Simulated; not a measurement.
Species: Md43+. Configuration: [Kr] 4d10 4f12 (the NIST ground configuration).

Calculated with a radial shooting solver on a logarithmic mesh with Libxc functionals: scalar-relativistic Kohn-Sham, r2SCAN, spin-polarised, spherical densities, finite nucleus; open shells are filled with parallel spins first (spin-orbit coupling, left out, can overturn this in heavy ions); meta-GGA in the generalised Kohn-Sham scheme; Fermi nuclear charge, rms radius 5.89 fm (estimated from 0.836 A^(1/3) + 0.57 fm).

Energy parts (hartree):
total: -34571.4013
kinetic: 42685.3638
electron-nucleus: -85627.2671
Hartree: 8864.3129
exchange-correlation: -493.8109

Orbitals (lengths in bohr, moments of r in powers of bohr; <r^-3> diverges for s and p1/2; r(max) is where P^2 peaks):
orbital  occ.  eigenvalue (hartree)      <r^2>  <r^-3>  <1/r>    r(max)
1s down     1             -5440.484  0.0001987       -  146.8  0.006773
1s up       1             -5440.484  0.0001987       -  146.8  0.006773
2s up       1             -1106.064   0.002927       -  34.70   0.04152
2s down     1             -1106.062   0.002927       -  34.70   0.04152
2p up       3             -896.9207   0.002771   71570  27.28   0.03658
2p down     3             -896.9173   0.002771   71580  27.28   0.03658
3s up       1             -331.6873    0.01871       -  12.69    0.1182
3s down     1             -331.5346    0.01870       -  12.70    0.1182
3p up       3             -274.5564    0.02089   18170  10.65    0.1234
3p down     3             -274.3873    0.02087   18190  10.65    0.1233
3d up       5             -232.1347    0.01754    1832  9.746    0.1014
3d down     5             -232.0046    0.01752    1834  9.750    0.1014
4s up       1             -129.8068    0.08210       -  5.661    0.2601
4s down     1             -129.5949    0.08218       -  5.655    0.2601
4p up       3             -110.6669    0.09665    5298  4.888    0.2811
4p down     3             -110.4782    0.09677    5284  4.883    0.2812
4d up       5             -94.13927     0.1015   508.7  4.449    0.2816
4d down     5             -93.94774     0.1016   507.2  4.443    0.2817
4f up       7             -78.10596    0.09006   121.8  4.143    0.2371
4f down     5             -77.87262    0.09031   121.6  4.139    0.2373
5s up       0             -66.50044     0.2751       -  2.965    0.4981
5s down     0             -66.39329     0.2756       -  2.960    0.4986
5p up       0             -58.91105     0.3241    1957  2.633    0.5427
5p down     0             -58.82020     0.3248    1950  2.629    0.5433

The highest occupied level is 4f down at -2119.0 eV. The electron density at the nucleus is 1.492e+07 e/bohr^3 (large components only). Spin moment in Bohr magnetons: 2. Summed over all electrons, <r^2> = 3.203 bohr^2, which gives a Langevin (diamagnetic) susceptibility term of -2.54 x 10^-6 cm^3/mol. The density falls to 0.001 e/bohr^3 at r = 0.92 bohr. For comparison, the ionisation energy in NIST's Atomic Spectra Database is 2020 eV (theoretical). In exact Kohn-Sham theory the highest level is minus the ionisation energy, but local and semilocal functionals leave it too shallow, through self-interaction and a potential that decays too fast; potentials with the right tail come closer. The spin density at the nucleus is -59.9 e/bohr^3 (1s 0.1, 2s -11.5, 3s -207.4, 4s 158.8).

Run time: the calculation behind this needed 0.25 s of wall time on one thread (processor not recorded).
